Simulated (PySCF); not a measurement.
# One molecule, a ladder of functionals, a line

Molecule: `Br[Si](Br)(Br)Br`, Br4Si.

Geometry (Å), atoms numbered from 1 in this order:
```xyz
5

Br   -1.200   -1.441   -1.156
Si    0.004    0.000   -0.006
Br   -1.084    1.908    0.152
Br    1.919    0.324   -1.042
Br    0.380   -0.785    2.018
```

GIAO shieldings (ppm, equivalent atoms averaged) in PySCF on the PBE0-D3(BJ)/def2-SVP geometry, basis pcSseg-2, gas phase, non-relativistic:

| functional | exact exchange (%) | σ(Br1/Br3/Br4/Br5) | σ(Si2) |
| --- | --- | --- | --- |
| BLYP | 0 | 1915.6 | 253.1 |
| BP86 | 0 | 1936.7 | 270.0 |
| PBE | 0 | 1946.2 | 273.2 |
| PBE0 | 25 | 2071.5 | 289.5 |
| mPW1PW91 | 25 | 2069.7 | 287.4 |
| BHandHLYP | 50 | 2147.0 | 290.9 |
| HF | 100 | 2336.8 | 342.0 |

Q: Fit each shielding as a line in the percentage of exact exchange.

A: σ(Br1/Br3/Br4/Br5) = 1945.1 + 4.04 x (rms 18.1 ppm); σ(Si2) = 265.8 + 0.73 x (rms 7.7 ppm). The functionals also differ in their semilocal parts, which the line can't hold; Hartree–Fock has no correlation at all.

Q: What does the line predict for B3LYP (20 %), and what does the run give?

A: σ(Br1/Br3/Br4/Br5): 2025.9 predicted, 2017.3 computed; σ(Si2): 280.4 predicted, 266.7 computed ppm.

Timing: 8 timed runs behind this (inputs of 5 atoms) took 33 to 44 s of wall time each (median 41 s), on one thread of AMD EPYC 9R45 or Intel Xeon 6975P-C. Among them: HF/pcSseg-2 NMR shielding, 33 s; PBE/pcSseg-2 NMR shielding, 44 s. The times give a sense of scale, and aren't a controlled comparison. The hosts were shared with other jobs, which can slow a run.
